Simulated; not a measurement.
Reactions of C2H5BClN, SMILES `BN=C(C)Cl`.

Isolated molecules relaxed with PBE0-D4/def2-TZVP; ΔE leaves out vibrations. CCSD(T)/CBS is the MP2 limit (def2-TZVPP, def2-QZVPP) plus CCSD(T) − MP2 in def2-TZVPP, frozen cores. This one scheme is used for every species, atoms too. For atomizations the MP2-based limit and the directly extrapolated one differ by several kJ/mol either way, and by 10 to 25 for some Ge, Se and Sn compounds, so smaller differences from it don't rank the levels. Double bonds are as drawn, so ΔE can hold a change between cis and trans. Functionals use def2-TZVPP. No spin–orbit coupling; open shells (•) take unrestricted orbitals. Spin–orbit coupling would lower the free atoms: a little for B, C, Cl. Each species was taken in one conformer, which may not be the lowest. Close contacts that the SMILES don't draw, and that count in the energies: H···Al 1.92 Å in `B[S][Al]([F])[F]`.

```tsv
reaction	r2SCAN-D4 (kJ/mol)	ωB97X-V (kJ/mol)	revPBE-D4 (kJ/mol)	CCSD(T)/CBS(def2) (kJ/mol)
`B/N=C(/C)Cl` + H₂ → `BN=CC` + HCl	-45	-54	-38	-56
`B/N=C(/C)Cl` + `CN[SiH2][SiH3]` → `BN(C)[SiH2][SiH3]` + `CC(=N)Cl`	-34	-42	-33	-47
`B/N=C(/C)Cl` + `C=C1O[SiH2]1` → `B/C=C1\O[SiH2]1` + `CC(=N)Cl`	70	66	69	67
`B/N=C(/C)Cl` + `[F][Al]([F])[SH]` → `B[S][Al]([F])[F]` + `CC(=N)Cl`	14	16	18	9
`B/N=C(/C)Cl` → B• + 2 C• + Cl• + 5 H• + N•	3896	3874	3901	3843
`B/N=C(/C)Cl` + `C=C(F)CF` → `C/C=C(\F)CF` + `B/N=C\Cl`	19	18	17	19
`B/N=C(/C)Cl` + `O[SiH2]CS` → `CSC[SiH2]O` + `B/N=C\Cl`	32	32	27	32
`B/N=C(/C)Cl` + H₂ → `B/N=C\Cl` + CH₄	-40	-41	-34	-40
`B/N=C(/C)Cl` → `B/N=C\Cl` + `[CH2]` (triplet)	442	474	456	463
`B/N=C(/C)Cl` → `CC(=N)BCl`	0	-15	2	-21
```

Largest T1 diagnostic: 0.016, for `B/C=C1\O[SiH2]1`.

Wall times of runs on species here (2 to 15 atoms): revPBE-D4/def2-TZVPP single point (19 runs), 0.1 to 3.6 s each on 2 to 4 threads; CCSD(T)/def2-QZVPP single point (4 runs), 0.15 to 5.5 s each on 2 threads; MP2/def2-QZVPP single point (15 runs), 5.5 to 45 s each on 2 to 4 threads; PBE0-D4/def2-TZVP vibrational analysis (19 runs), 0.15 s to 4.8 min each on 2 to 4 threads. They ran on various AMD EPYC, Arm Neoverse and Intel Xeon processors (where recorded). Some hosts were shared with other jobs. The program was a development build.
